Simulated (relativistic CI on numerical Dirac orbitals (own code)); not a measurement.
# Line list: Electric-dipole lines, Cf63+

Method of calculation: Dirac-Coulomb-Breit CI, KLI orbitals optimised for each configuration, QED by a radiative potential, unscaled Slater integrals (own radial code, finite nucleus).

CI space (outside the closed core [Ar] 3d10): 4s2 4p5, 4s2 4p4 4d, 4s 4p6, 4s2 4p4 4f, 4s 4p5 4d, 4s 4p5 4f, 4s2 4p3 4d 4f, 4s 4p4 4d2, 4p6 4d, 4p6 4f, 4s 4p4 4f2, 4p5 4d2, 4p4 4d3, 4p4 4d2 4f. Double excitations out of closed p, d and f shells are left out; levels of such configurations are missing from the list, as are those of other unlisted configurations, and high levels can miss mixing partners.

```csv
λ vac (nm),Lower,Upper,A (s⁻¹),gf,Branching (%)
1.7672,4s2 4p5 2P°_3/2 [1],4s2 4p4 4d 2P_1/2 [33],2.03e+13,1.90e+00,100.0
1.7720,4s2 4p5 2P°_3/2 [1],4s2 4p4 4d 2P_3/2 [32],1.29e+13,2.44e+00,100.0
1.7760,4s2 4p5 2P°_3/2 [1],4s2 4p4 4d 2D_5/2 [31],1.29e+13,3.66e+00,100.0
1.7876,4s2 4p5 2P°_1/2 [13],4s2 4p4 4d 2D_3/2 [159],9.66e+12,1.85e+00,99.9
1.9281,4s2 4p4 4d 4D_3/2 [2],4s 4p5 4d 2P°_1/2 [59],6.28e+12,7.00e-01,43.5
1.9321,4s2 4p4 4d 2F_7/2 [7],4s 4p5 4d 2F°_7/2 [96],2.66e+12,1.19e+00,19.5
1.9365,4s2 4p4 4d 4D_5/2 [3],4s 4p5 4d 2D°_3/2 [62],6.09e+12,1.37e+00,42.6
1.9373,4s2 4p4 4d 4F_9/2 [8],4s 4p5 4d 2F°_7/2 [96],6.65e+12,2.99e+00,48.6
1.9467,4s2 4p4 4d 2F_7/2 [5],4s 4p5 4d 2F°_5/2 [61],8.55e+12,2.91e+00,60.1
1.9736,4s2 4p4 4d 2D_5/2 [12],4s 4p5 4d 2P°_3/2 [114],8.29e+12,1.94e+00,58.4
1.9785,4s2 4p4 4d 2D_5/2 [10],4s 4p5 4d 2D°_5/2 [101],7.17e+12,2.52e+00,56.7
1.9867,4s2 4p4 4d 2D_3/2 [6],4s 4p5 4d 2D°_3/2 [62],5.31e+12,1.26e+00,37.2
1.9906,4s2 4p4 4d 2D_3/2 [6],4s 4p5 4d 2F°_5/2 [61],3.53e+12,1.26e+00,24.8
2.0031,4s2 4p4 4d 2F_7/2 [7],4s 4p5 4d 2D°_5/2 [81],4.98e+12,1.80e+00,77.4
2.0122,4s2 4p4 4d 4D_5/2 [3],4s 4p5 4d 4D°_5/2 [51],4.07e+12,1.48e+00,64.4
2.0155,4s2 4p4 4d 2F_7/2 [5],4s 4p5 4d 4F°_7/2 [52],4.82e+12,2.35e+00,81.0
2.0408,4s2 4p5 2P°_3/2 [1],4s 4p6 2S_1/2 [14],5.69e+12,7.11e-01,98.9
2.0438,4s2 4p4 4d 4F_9/2 [8],4s 4p5 4d 4F°_9/2 [80],4.41e+12,2.76e+00,77.4
3.2714,4s 4p6 2S_1/2 [14],4s 4p5 4d 2P°_3/2 [114],2.35e+12,1.51e+00,16.6
3.2981,4s2 4p4 4d 4D_5/2 [3],4s2 4p4 4f 4F°_7/2 [17],7.58e+11,9.89e-01,76.8
3.2985,4s2 4p4 4d 2F_7/2 [5],4s2 4p4 4f 2G°_9/2 [19],1.08e+12,1.76e+00,96.6
3.4372,4s2 4p5 2P°_1/2 [13],4s2 4p4 4d 2D_3/2 [40],2.86e+12,2.03e+00,97.2
3.4598,4s2 4p4 4f 2F°_7/2 [24],4s2 4p3 4d 4f 2G_9/2 [126],1.41e+12,2.54e+00,n/a
3.4605,4s2 4p5 2P°_3/2 [1],4s2 4p4 4d 2D_5/2 [12],2.54e+12,2.73e+00,100.0
3.4646,4s2 4p4 4f 2G°_9/2 [19],4s2 4p3 4d 4f 2H_11/2 [106],2.06e+12,4.44e+00,n/a
3.4759,4s2 4p4 4f 2G°_9/2 [21],4s2 4p3 4d 4f 4G_11/2 [120],9.97e+11,2.17e+00,n/a
3.5072,4s2 4p4 4f 4G°_11/2 [22],4s2 4p3 4d 4f 4H_13/2 [119],1.61e+12,4.15e+00,n/a
3.5148,4s2 4p5 2P°_3/2 [1],4s2 4p4 4d 2P_3/2 [11],1.84e+12,1.37e+00,100.0
3.8950,4s2 4p4 4d 2F_7/2 [7],4s2 4p4 4f 2G°_9/2 [21],6.01e+11,1.37e+00,90.8
3.8964,4s2 4p4 4d 4F_9/2 [8],4s2 4p4 4f 4G°_11/2 [22],7.16e+11,1.96e+00,100.0
```

Terms are leading LS components. Brackets give the number of a level in order of energy, since labels repeat. The list gives strong lines, with weight on those to low levels, without lines whose two gauges differ by over a factor of 2.5, among the lowest 200 of 2463 levels, so that lines to higher ones, which can be the strongest, are missing. Levels whose partners in the same complex of configurations lie outside the list can be far off, and so can their lines. Rates are taken at the computed energies, electric ones in the length gauge.

At this charge energies of transitions that change n are usually good to better than 1 %, and those within a shell (Δn = 0) to a few per cent.

LS names give the leading component of a level, which can be under half, so a name can repeat, a term be missing and a line seem to break the LS rules.

The calculation behind this took 1.6 s (wall time) on one thread of Arm Neoverse V2. The host was shared, so the time is rough.
